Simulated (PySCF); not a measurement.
## Checking a proposed structure

A compound C4H11BO2 gives the data below (simulated from a calculation) and was assigned the structure `COBOC(C)C`.

¹³C{¹H} NMR (computed): δ 71.1 (CH2), 50.7 (CH3), 29.8 (CH2), 10.8 (CH3).

¹H NMR (600 MHz, computed): δ 4.13 (br, 1H), 3.73 (s, 3H), 3.68 (t, J = 8.2 Hz, 2H), 1.43 (sext, J = 8.4 Hz, 2H), 0.87 (t, J = 8.5 Hz, 3H).

[PySCF 2.14: shielding tensors at PBE0/pcSseg-1 (GIAO); geometry from PBE0-D3(BJ)/def2-SVP; couplings computed with B3LYP/pcJ-1 (spin–dipole term only in couplings to heteroatoms); in vacuum; one averaged value for each set of equivalent atoms; a single conformation; non-relativistic]

References, each an isolated molecule treated in the same way: ¹H (σ = 31.27 ppm) and ¹³C (σ = 184.41 ppm) vs TMS.

Task: Compare with the shifts computed for the proposed structure, pairing carbons in order of shift.

Result: Atom-mapped SMILES (the numbers label the heavy atoms): `[CH3:1][O:2][BH:3][O:4][CH:5]([CH3:6])[CH3:7]`; H(Xn) means a hydrogen on atom n.

| atom | computed for proposal | given list | difference |
| --- | --- | --- | --- |
| C5 | 70.2 | 71.1 | -0.9 |
| C1 | 55.8 | 50.7 | +5.1 |
| C6 | 23.9 | 29.8 | -5.9 |
| C7 | 23.9 | 10.8 | +13.1 |

The rms difference is 7.6 ppm and the largest +13.1 ppm at C7 (methyl carbon). The proposal also would give 3 carbon signals, not 4. The carbon types in order of shift don't match either: CH, CH3, CH3, CH3 for the proposal against CH2, CH3, CH2, CH3 in the data. The proposal doesn't fit.

Task: Which isomer fits?

Result: SMILES CCCOBOC.

- δC 71.1: sp3 CH2 bonded to O; deshielded by the electronegative neighbour.
- δC 29.8: sp3 CH2; aliphatic region, no heteroatom directly attached.
- δC 10.8: methyl carbon; saturated and bonded to C and H only.
- δH 0.87: hydrogen on a methyl carbon; far from electronegative atoms and π systems.
- The protons at 0.87 and 1.43 share a coupling of 8.5 Hz (vicinal).
- The protons at 1.43 and 3.68 share a coupling of 8.2 Hz (vicinal).

Other isomers checked: CCOBOCC (rms 9.9 ppm).

The data come from this structure; uniqueness wasn't tested.

Hydrogens on boron are broadened and split by ¹¹B (spin 3/2, 80 %) and 10B (spin 3). Multiplet labels drop couplings under 1 Hz and merge nearly equal ones. Unscaled 3J(H,H) at this level run about 10 % above measured values. Shifts are as computed. Against solution values, carbons near 30 ppm lie about +2 ppm off and those near 130 ppm about +5 ppm. Of 1313 compounds with measured shifts, 239 miss one by over three times the rms of a fit or turn the order of signals round; such compounds aren't used in these exercises. Across freely rotating sp3–sp3 bonds, 3J(H,H) is taken as (2 J gauche + J anti)/3 from the one conformer, which assumes equal rotamer populations.

Wall times with 18 atoms in the input: PBE0/pcSseg-1 NMR shielding (3 runs), 17 to 39 s each; B3LYP/pcJ-1 indirect spin-spin coupling, 73 s. They ran on one thread of Arm Neoverse N1 or Arm Neoverse V2. This isn't a like-for-like benchmark. The hosts were shared, so the times are rough.
